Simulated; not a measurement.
The bohrium ion Bh+, configuration [Rn] 5f14 6d4 7s2.

All-electron calculation, scalar-relativistic Kohn-Sham, PBE, spin-unpolarised, spherical densities, finite nucleus; Fermi nuclear charge, rms radius 5.97 fm (estimated from 0.836 A^(1/3) + 0.57 fm). Program: a radial shooting solver on a logarithmic mesh with Libxc functionals.

Energy parts (eV):
| part | energy |
|---|---|
| total | -1128714.43 |
| kinetic | 1439551.07 |
| electron-nucleus | -2958497.87 |
| Hartree | 407235.76 |
| exchange-correlation | -17003.39 |

Orbitals (lengths in bohr, moments of r in powers of bohr; <r^-3> diverges for s and p1/2):
| orbital | occ. | eigenvalue (eV) | <r^2> | <r^-3> | <r> |
|---|---|---|---|---|---|
| 1s | 2 | -169873.7 | 0.0001649 | - | 0.01069 |
| 2s | 2 | -33826.42 | 0.002412 | - | 0.04483 |
| 2p | 6 | -26220.41 | 0.002397 | 93240 | 0.04412 |
| 3s | 2 | -8949.533 | 0.01559 | - | 0.1165 |
| 3p | 6 | -6904.824 | 0.01808 | 24050 | 0.1247 |
| 3d | 10 | -5537.992 | 0.01533 | 2257 | 0.1146 |
| 4s | 2 | -2490.044 | 0.06995 | - | 0.2489 |
| 4p | 6 | -1826.907 | 0.08629 | 6832 | 0.2757 |
| 4d | 10 | -1306.089 | 0.09306 | 600.5 | 0.2847 |
| 4f | 14 | -804.0602 | 0.08546 | 140.4 | 0.2720 |
| 5s | 2 | -617.4504 | 0.2757 | - | 0.4966 |
| 5p | 6 | -400.1593 | 0.3641 | 1872 | 0.5696 |
| 5d | 10 | -215.2626 | 0.4774 | 142.0 | 0.6490 |
| 5f | 14 | -45.8436 | 0.8116 | 21.55 | 0.8294 |
| 6s | 2 | -107.0987 | 1.233 | - | 1.051 |
| 6p | 6 | -53.2055 | 1.973 | 324.1 | 1.326 |
| 6d | 4 | -13.0014 | 4.889 | 11.86 | 2.049 |
| 7s | 2 | -14.9571 | 8.133 | - | 2.692 |

The highest occupied level is 6d at -13.001 eV. The electron density at the nucleus is 2.567e+07 e/bohr^3 (large components only). Summed over all electrons, <r^2> = 72.10 bohr^2, which gives a Langevin (diamagnetic) susceptibility term of -57.1 x 10^-6 cm^3/mol. For comparison, the ionisation energy in NIST's Atomic Spectra Database is 17.5 eV (semi-empirical). In exact Kohn-Sham theory the highest level is minus the ionisation energy, but local and semilocal functionals leave it too shallow, through self-interaction and a potential that decays too fast; potentials with the right tail come closer. The density falls to 0.001 e/bohr^3 at r = 4.38 bohr.

Beside tabulated values, note that spin-unpolarised runs miss the spin-polarisation part of the exchange energy of open shells, and scalar-relativistic runs lack spin-orbit coupling.

The calculation behind this took 0.3 s of wall time on one thread (processor not recorded).
